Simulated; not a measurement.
Reactions of CHBFNO (`O=C=NBF`).

Isolated molecules relaxed with PBE0-D4/def2-TZVP; ΔE leaves out vibrations. CBS: MP2 limit from def2 TZ/QZ plus the TZ coupled-cluster correction, frozen cores. This one scheme is used for every species. DFT in def2-TZVPP. Elements past krypton have def2 core potentials. For Ge, In, Te outer-core shells are correlated without core-valence functions, which leaves a few kJ/mol of doubt a bond. Scalar relativity is left out up to krypton. One conformer a species, not always the lowest.

```csv
reaction,CCSD(T)/CBS(def2) (kcal/mol)
`O=C=NBF` + `CC1BC1` → `BN=C=O` + `CC1CB1F`,6.3
`O=C=NBF` + `CO[Si](C)(O)F` → `O=C=NB(F)F` + `CO[SiH](C)O`,7.7
`O=C=NBF` + `[NH2][Al]([Cl])[Cl]` → `NBF` + `O=C=[N][Al]([Cl])[Cl]`,?
`O=C=NBF` + `[OH][InH2]` → `FB[O][InH2]` + `N=C=O`,?
`O=C=NBF` + CH₃NH₂ → `CNBF` + `N=C=O`,-6.7
`O=C=NBF` + `C[Te][SiH2]O` → `C[Te]BF` + `O=C=N[SiH2]O`,2.4
`O=C=NBF` + `NC[SiH2][AlH2]` → `NC[SiH2]BF` + `O=C=[N][AlH2]`,-1.5
`O=C=NBF` + `C=C(C)C` → `CC(C)=CBF` + `N=C=O`,20.2
`O=C=NBF` + `C[NH][GeH3]` → `C[N]([GeH3])BF` + `N=C=O`,?
```

(1) Fill in the missing values. (Best estimate.)

Largest T1 diagnostic: 0.018, for `N=C=O`.

Answers

(1) Computed: `O=C=NBF` + `[NH2][Al]([Cl])[Cl]` → `NBF` + `O=C=[N][Al]([Cl])[Cl]`: -14.6 kcal/mol; `O=C=NBF` + `[OH][InH2]` → `FB[O][InH2]` + `N=C=O`: -14.5 kcal/mol; `O=C=NBF` + `C[NH][GeH3]` → `C[N]([GeH3])BF` + `N=C=O`: -7.7 kcal/mol.

Wall-clock times of runs on species here (4 to 14 atoms): PBE0-D4/def2-TZVPP single point (25 runs), 0.45 to 13 s each on 2 to 4 threads, plus one NVIDIA H100 GPU for 2 of the runs; PBE0-D4/def2-TZVP vibrational analysis (18 runs), 11 s to 4 min each on 2 to 4 threads. They ran on various AMD EPYC, Arm Neoverse and Intel Xeon processors (where recorded). Some hosts and some GPUs were shared, so the times are rough. The program was a development build.
